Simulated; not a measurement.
Results at the PBE0-D4/def2-TZVP geometry: HOMO–LUMO gap (B3LYP/def2-TZVPP) 8.44 eV; size of the dipole moment (PBE/def2-TZVPP) 3.40 D; HOMO–LUMO gap (PBE0/def2-TZVPP) 8.89 eV.

Each molecule was computed in one conformer, which needn't be the lowest.

Which molecule gave them?
A. `[SiH3]C#[C][GeH3]`
B. `CO[Si](O)(O)O[SiH3]`
C. `CO[SiH2]O[SiH](O)O`
D. `[CH3][GeH2][C]#C[SiH](C)F`

C. The others give `[SiH3]C#[C][GeH3]`: 7.21, 0.55, 7.64; `CO[Si](O)(O)O[SiH3]`: 8.06, 1.32, 8.58; `[CH3][GeH2][C]#C[SiH](C)F`: 6.94, 2.63, 7.36.

B3LYP here is the variant with VWN-RPA as its local correlation; programs differ in this.

Wall-clock times of runs on species here: PBE0-D4/def2-TZVP vibrational analysis (2 runs), 43 s to 5.2 min each. They ran on 3 to 4 threads of AMD EPYC 9R45 (where recorded), plus one NVIDIA H100 GPU for one of the runs. Some shared hosts and GPUs; development build.
